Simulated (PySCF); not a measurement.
C₅H₅FO, SMILES C#C[C@@]1(F)CCO1. Atoms are numbered in the order given.

```xyz
12

C      1.8539     0.1731     1.8736
C      1.1057     0.0380     0.9360
C      0.1587    -0.1436    -0.1806
F      0.8113    -0.7842    -1.2029
C     -1.2200    -0.7606     0.1080
C     -1.7514     0.5642    -0.4593
O     -0.4077     1.0559    -0.6306
H      2.5274     0.3001     2.7038
H     -1.4081    -1.6607    -0.4912
H     -1.4298    -0.9476     1.1685
H     -2.2894     0.5004    -1.4189
H     -2.3216     1.1922     0.2430
```

Geometry optimised at ωB97X-D3(BJ)/def2-SVP. The structure was generated by enumeration; whether it is a known compound was not checked.

Level of theory: ωB97X/def2-TZVP run with PySCF.

Atomic charges (e):

```tsv
atom	IAO	Mulliken	meta-Löwdin
C1	-0.20	0.05	-0.17
C2	-0.06	…	-0.06
C3	0.51	0.33	0.50
F4	-0.32	…	-0.31
C5	-0.30	…	-0.24
C6	-0.04	…	0.01
O7	-0.41	-0.29	-0.39
H8	0.21	0.22	0.18
H9	0.16	…	0.13
H10	0.16	…	0.13
H11	0.14	0.10	0.11
H12	0.14	0.10	0.11
```

Problem. Fill in the missing entries. (The exact figures need the calculation; the answer reports its results.)

Solution. 
- C2, Mulliken: -0.29
- F4, Mulliken: -0.20
- C5, Mulliken: -0.30
- C6, Mulliken: 0.01
- H9, Mulliken: 0.13
- H10, Mulliken: 0.14

Computed Mayer and Wiberg (Löwdin basis) orders of the bonds:
```csv
bond,Mayer,Wiberg
C1–C2,2.80,2.97
C2–C3,1.14,1.16
C3–F4,1.13,1.64
C3–C5,0.95,1.09
C5–C6,1.03,1.19
C3–O7,1.13,1.46
C6–O7,0.98,1.37
C1–H8,0.89,0.91
C5–H9,0.97,0.86
C5–H10,0.97,0.86
C6–H11,0.96,0.90
C6–H12,0.96,0.90
```
